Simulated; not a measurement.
Kinetic energies: the exact non-interacting value of the Kohn-Sham orbitals and orbital-free approximations, in hartree. Species: Hs2+ [Rn] 5f14 6d5 7s1; Lr99+ [He] 2s2; Hg2+ [Xe] 4f14 5d10. All-electron calculation, non-relativistic Kohn-Sham, exchange-only PBE, spin-polarised, spherical densities, point nucleus. Program: a radial shooting solver on a logarithmic mesh with Libxc functionals. Every spin shell is full or empty, so the densities are truly spherical. Functionals are evaluated on that one density, not self-consistently.

functional         Hs2+    Lr99+     Hg2+
exact           37551.3  13099.5  18407.0
Thomas-Fermi      35983    11614    17556
TF + vW           47995    22879    24073
TF + vW/9         37318    12865    18280
TF + vW/5         38385    13867    18860
LC94              37568    12874    18410
APBEK             37573    12879    18415
revAPBEK          37617    12975    18440
Perdew 92         37320    12868    18282
Thakkar           37233    12894    18263
Pearson           37272    12360    18252
LKT               42894    19312    21335
PG1               41705    18394    20689
DePristo-Kress    37478    12731    18370
Ernzerhof         37385    13114    18319

Time and hardware: 3 timed runs behind this needed 0.04 to 0.25 s of wall time each, on one thread (processor not recorded).
